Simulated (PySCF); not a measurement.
These compounds are isomers of formula C₄H₉NOSi₂.

A. SMILES C(#N)[C@H]1C[Si@@H](O[SiH3])C1
B. SMILES N#C[Si@H]1CC[SiH2]OC1
C. `[SiH3][SiH2]Cc1ncco1`

Spectrum 1. ¹³C{¹H} NMR (computed): δ 124.3 (C), 56.0 (CH2), 8.7 (CH2), 8.2 (CH2).

Spectrum 2. ¹³C{¹H} NMR (computed): δ 129.5 (C), 31.2 (CH2), 14.5 (CH).

Spectrum 3. ¹³C{¹H} NMR (computed): δ 172.3 (C), 142.5 (CH), 134.1 (CH), 11.9 (CH2).

Equivalent nuclei averaged, a single conformation, non-relativistic Hamiltonian, no solvent model. Coordinates at the GFN2-xTB level; GIAO PBE0/pcSseg-1 shieldings; PySCF 2.14.

δ = σ(ref) − σ, references computed at the same level: ¹³C (186.93 ppm) vs TMS. Shifts are as computed. Against solution values, carbons near 30 ppm lie about +3 ppm off and those near 130 ppm about +5 ppm. Of 1211 compounds with measured shifts, 218 miss one by over three times the rms of a fit or turn the order of signals round; such compounds aren't used in these exercises.

Which spectrum belongs to which compound?

## Answers

1–B, 2–A, 3–C.

- Spectrum 1 (B): 4 ¹³C signals; δC 124.3 is a nitrile carbon; δC 56.0 is an sp3 CH2 bonded to O and Si.
- Spectrum 2 (A): 3 ¹³C signals; δC 129.5 is a nitrile carbon; δC 14.5 is an sp3 CH α to a nitrile.
- Spectrum 3 (C): 4 ¹³C signals; δC 11.9 is an sp3 CH2 bonded to Si, on an aromatic ring; δC 172.3 is a substituted aromatic carbon next to the ring oxygen.

Run times: 3 timed runs behind this (PBE0/pcSseg-1 NMR shielding; inputs of 17 atoms) took 18 s to 2.2 min of wall time each, on one thread of various AMD EPYC, Arm Neoverse and Intel Xeon processors. The hosts were shared with other jobs, which can slow a run.
